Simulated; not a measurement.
Species: Lr2+. Configuration: [Rn] 5f14 6d1 (not the ground configuration).

All-electron calculation, Dirac Kohn-Sham, PBE, spin-unpolarised, spherical densities, point nucleus; open shells fill j = l - 1/2 first. Program: a radial shooting solver on a logarithmic mesh with Libxc functionals.

Energy parts (hartree):
total: -37784.6990
kinetic: 50252.9359
electron-nucleus: -101223.0689
Hartree: 13780.5577
exchange-correlation: -595.1237

Orbitals (lengths in bohr, moments of r in powers of bohr; <r^-3> diverges for s and p1/2; r(90%) holds 90 % of the orbital's charge):
1s1/2: occ. 2; eigenvalue (hartree) -5654.347; <1/r> 154.8; r(90%) 0.0214; <r^4> 1.034e-07
2s1/2: occ. 2; eigenvalue (hartree) -1104.954; <1/r> 40.21; r(90%) 0.0750; <r^4> 0.00001317
2p1/2: occ. 2; eigenvalue (hartree) -1068.227; <1/r> 39.97; r(90%) 0.0643; <r^4> 7.258e-06
2p3/2: occ. 4; eigenvalue (hartree) -816.6285; <r^-3> 53700; <1/r> 26.01; r(90%) 0.0801; <r^4> 0.00001721
3s1/2: occ. 2; eigenvalue (hartree) -288.8487; <1/r> 14.34; r(90%) 0.183; <r^4> 0.0004695
3p1/2: occ. 2; eigenvalue (hartree) -272.3591; <1/r> 14.19; r(90%) 0.175; <r^4> 0.0003903
3p3/2: occ. 4; eigenvalue (hartree) -212.6801; <r^-3> 14010; <1/r> 10.47; r(90%) 0.204; <r^4> 0.0007290
3d3/2: occ. 4; eigenvalue (hartree) -188.1898; <r^-3> 2522; <1/r> 10.38; r(90%) 0.181; <r^4> 0.0004476
3d5/2: occ. 6; eigenvalue (hartree) -177.0392; <r^-3> 1800; <1/r> 9.734; r(90%) 0.189; <r^4> 0.0005295
4s1/2: occ. 2; eigenvalue (hartree) -78.59225; <1/r> 6.131; r(90%) 0.380; <r^4> 0.009048
4p1/2: occ. 2; eigenvalue (hartree) -70.96457; <1/r> 6.000; r(90%) 0.380; <r^4> 0.008975
4p3/2: occ. 4; eigenvalue (hartree) -54.54912; <r^-3> 3935; <1/r> 4.732; r(90%) 0.435; <r^4> 0.01552
4d3/2: occ. 4; eigenvalue (hartree) -42.95452; <r^-3> 681.0; <1/r> 4.561; r(90%) 0.435; <r^4> 0.01527
4d5/2: occ. 6; eigenvalue (hartree) -40.10348; <r^-3> 470.7; <1/r> 4.333; r(90%) 0.451; <r^4> 0.01758
4f5/2: occ. 6; eigenvalue (hartree) -24.82667; <r^-3> 123.8; <1/r> 4.103; r(90%) 0.440; <r^4> 0.01575
4f7/2: occ. 8; eigenvalue (hartree) -24.02090; <r^-3> 113.9; <1/r> 4.017; r(90%) 0.447; <r^4> 0.01683
5s1/2: occ. 2; eigenvalue (hartree) -18.78842; <1/r> 2.793; r(90%) 0.754; <r^4> 0.1432
5p1/2: occ. 2; eigenvalue (hartree) -15.60182; <1/r> 2.673; r(90%) 0.781; <r^4> 0.1638
5p3/2: occ. 4; eigenvalue (hartree) -11.24303; <r^-3> 1037; <1/r> 2.182; r(90%) 0.899; <r^4> 0.2880
5d3/2: occ. 4; eigenvalue (hartree) -6.69337; <r^-3> 155.5; <1/r> 1.964; r(90%) 0.996; <r^4> 0.4301
5d5/2: occ. 6; eigenvalue (hartree) -6.05746; <r^-3> 105.1; <1/r> 1.870; r(90%) 1.04; <r^4> 0.5060
5f5/2: occ. 6; eigenvalue (hartree) -1.01344; <r^-3> 15.80; <1/r> 1.367; r(90%) 1.55; <r^4> 2.800
5f7/2: occ. 8; eigenvalue (hartree) -0.91596; <r^-3> 14.00; <1/r> 1.323; r(90%) 1.61; <r^4> 3.347
6s1/2: occ. 2; eigenvalue (hartree) -3.13044; <1/r> 1.159; r(90%) 1.67; <r^4> 3.430
6p1/2: occ. 2; eigenvalue (hartree) -2.16581; <1/r> 1.030; r(90%) 1.88; <r^4> 5.454
6p3/2: occ. 4; eigenvalue (hartree) -1.48735; <r^-3> 146.8; <1/r> 0.8153; r(90%) 2.30; <r^4> 12.13
6d3/2: occ. 1; eigenvalue (hartree) -0.55087; <r^-3> 9.317; <1/r> 0.5270; r(90%) 3.70; <r^4> 79.15
6d5/2: occ. 0; eigenvalue (hartree) -0.51460; <r^-3> 5.829; <1/r> 0.4931; r(90%) 3.93; <r^4> 99.74

The highest occupied level is 6d3/2 at -14.990 eV. Summed over all electrons, <r^2> = 54.10 bohr^2, which gives a Langevin (diamagnetic) susceptibility term of -42.8 x 10^-6 cm^3/mol.

The run behind this took 0.26 s of wall time on one thread (processor not recorded).
